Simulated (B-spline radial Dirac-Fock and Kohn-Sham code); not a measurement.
**Binding energies of Al³⁺**

System: aluminum as Al³⁺ in the configuration [He] 2s2 2p6, inside a Watson sphere of charge -3 and radius 2.4 Å (a model of the Madelung potential; inside it an electron's potential energy is raised by 18.0 eV); nuclear rms radius 3.061 fm (A = 27).

Method: multi-electron Dirac-Fock with separately optimised hole states, Breit and Lamb-shift corrections added in first order. Computed with a radial B-spline solver. The model has no electron correlation. Energies are counted from the vacuum level.

All terms are in eV, carry their sign (relaxation lowers the binding energy) and add up to the binding energy; ⟨r⟩ is the mean radius of the orbital in the initial state.

| subshell | −ε (Koopmans) | relaxation | Gaunt | retardation | self-energy | vacuum polarisation | binding energy | ⟨r⟩ (bohr) |
| --- | --- | --- | --- | --- | --- | --- | --- | --- |
| K (1s) | 1612.7 | -21.65 | -0.83 | 0.03 | -0.34 | 0.02 | 1589.9 | 0.120 |
| L1 (2s) | 149.9 | -2.56 | -0.03 | 0.00 | -0.02 | 0.00 | 147.3 | 0.618 |
| L2 (2p1/2) | 104.0 | -3.15 | -0.05 | 0.01 | 0.00 | 0.00 | 100.8 | 0.594 |
| L3 (2p3/2) | 103.5 | -3.12 | -0.03 | 0.01 | 0.00 | 0.00 | 100.4 | 0.596 |

For the deepest level, K (1s), the Breit terms make up -0.050 % of the binding energy, QED -0.020 % and orbital relaxation -1.362 %.
